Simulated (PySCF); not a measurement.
Ground-state electric properties of a mixed set of molecules.

All values: CAM-B3LYP/def2-SVPD (PySCF) at PBE0-D3(BJ)/def2-SVP geometries, gas phase, one conformer each. Core orbitals are frozen in the response; Δα² is half the sum of the squared differences of the principal polarisabilities. Atoms past krypton carry effective core potentials. The calculation is non-relativistic apart from the core potentials, for germanium and bromine too. Dipoles and anisotropies that the point group forbids are given as zero.

Question: Rank by polarisability anisotropy Δα, lowest first.
A. `[CH3:1][O:2][C:3](=[O:4])[c:5]1[cH:6][cH:7][cH:8][cH:9][n:10]1` with C1–O2–C3–O4 0°, O2–C3–C5–C6 179°
B. `[CH3:1][O:2][CH2:3][O:4][C@H:5]([F:6])[C:7]([F:8])([F:9])[F:10]` with C1–O2–C3–O4 -66°, O2–C3–O4–C5 -66°, C3–O4–C5–F6 -85°
C. `[SH:1][c:2]1[cH:3][cH:4][s:5][cH:6]1` with H–S1–C2–C3 60°
D. `[F:1][c:2]1[cH:3][cH:4][c:5]([SiH2:6][CH2:7][CH2:8][SiH3:9])[cH:10][cH:11]1` with C4–C5–Si6–C7 8°, C5–Si6–C7–C8 -179°, Si6–C7–C8–Si9 179°
E. `[F:1][GeH2:2][CH:3]([Cl:4])[Cl:5]` with F1–Ge2–C3–Cl4 175°
F. Au(NCMe)Br, `CC#[N]->[Au][Br]`

Answer: B (1.86 Å³), E (2.47 Å³), C (7.10 Å³), A (9.07 Å³), F (11.89 Å³), D (12.12 Å³).

Question: Rank by HOMO energy, lowest first.
A. `COCO[C@H](F)C(F)(F)F`
B. `C[O][GeH2][Br]`
C. `CC#CBOC(F)(F)F`
D. `CC#[N]->[Au][Br]`
E. `N#CC(=C(C#N)C#N)C#N`
F. `[F][GeH2][CH](Cl)Cl`

Answer: E (-10.92 eV), A (-10.19 eV), F (-9.85 eV), B (-9.66 eV), C (-9.42 eV), D (-7.93 eV).

Question: Rank by HOMO–LUMO gap, lowest first.
A. `CC#[N]->[Au][Br]`
B. `COCO[C@H](F)C(F)(F)F`
C. `[O](C)[GeH2][Br]`
D. `c1cc(cs1)S`
E. `Cl[CH](Cl)[GeH2][F]`
F. `CC#CBOC(F)(F)F`

Answer: A (7.99 eV), D (8.32 eV), F (8.74 eV), C (9.93 eV), E (10.12 eV), B (11.28 eV).

All values together:

```tsv
SMILES	formula	μ (D)	HOMO (eV)	LUMO (eV)	α (Å³)	Δα (Å³)	electrons	α per electron (Å³)	ΔSCF removal energy (eV)
CC#[N]->[Au][Br]	C2H3AuBrN	11.27	-7.93	0.06	13.27	11.89	136	0.098	8.86
[F][GeH2][CH](Cl)Cl	CH3Cl2FGe	1.70	-9.85	0.27	10.29	2.47	84	0.122	10.75
COCO[C@H](F)C(F)(F)F	C4H6F4O2	2.96	-10.19	1.09	9.19	1.86	82	0.112	11.16
Sc1ccsc1	C4H4S2	1.27	-7.96	0.35	12.48	7.10	60	0.208	8.74
Fc1ccc([SiH2]CC[SiH3])cc1	C8H13FSi2	0.85	-8.49	0.32	22.15	12.12	98	0.226	–
C[O][GeH2][Br]	CH5BrGeO	1.57	-9.66	0.28	10.17	2.44	86	0.118	–
CC#CBOC(F)(F)F	C4H4BF3O	3.15	-9.42	-0.68	10.25	6.21	68	0.151	10.35
N#CC(C#N)=C(C#N)C#N	C6N4	0.00	-10.92	-4.15	13.65	9.83	64	0.213	11.67
COC(=O)c1ccccn1	C7H7NO2	1.89	-9.02	-0.65	14.02	9.07	72	0.195	9.66
```

Conformers: `[F:1][GeH2:2][CH:3]([Cl:4])[Cl:5]` with F1–Ge2–C3–Cl4 175°; `[CH3:1][O:2][CH2:3][O:4][C@H:5]([F:6])[C:7]([F:8])([F:9])[F:10]` with C1–O2–C3–O4 -66°, O2–C3–O4–C5 -66°, C3–O4–C5–F6 -85°; `[SH:1][c:2]1[cH:3][cH:4][s:5][cH:6]1` with H–S1–C2–C3 60°; `[F:1][c:2]1[cH:3][cH:4][c:5]([SiH2:6][CH2:7][CH2:8][SiH3:9])[cH:10][cH:11]1` with C4–C5–Si6–C7 8°, C5–Si6–C7–C8 -179°, Si6–C7–C8–Si9 179°; `[CH3:1][O:2][GeH2:3][Br:4]` with C1–O2–Ge3–Br4 59°; `[CH3:1][C:2]#[C:3][BH:4][O:5][C:6]([F:7])([F:8])[F:9]` with C3–B4–O5–C6 -1°; `[CH3:1][O:2][C:3](=[O:4])[c:5]1[cH:6][cH:7][cH:8][cH:9][n:10]1` with C1–O2–C3–O4 0°, O2–C3–C5–C6 179°.

A dash marks a removal energy that wasn't run or isn't settled.

Q: By how much does the ΔSCF value exceed −ε(HOMO) over the species that have both?

A: By 0.64 to 0.97 eV, 0.84 eV on average, over 7 species.

Time and hardware: 9 timed runs behind this (TDDFT CAM-B3LYP/def2-SVPD; inputs of 8 to 24 atoms) took 61 s to 7.6 min of wall time each (median 2.1 min), on 1 to 2 threads of various AMD EPYC and Arm Neoverse processors (where recorded). Some hosts were shared with other jobs.
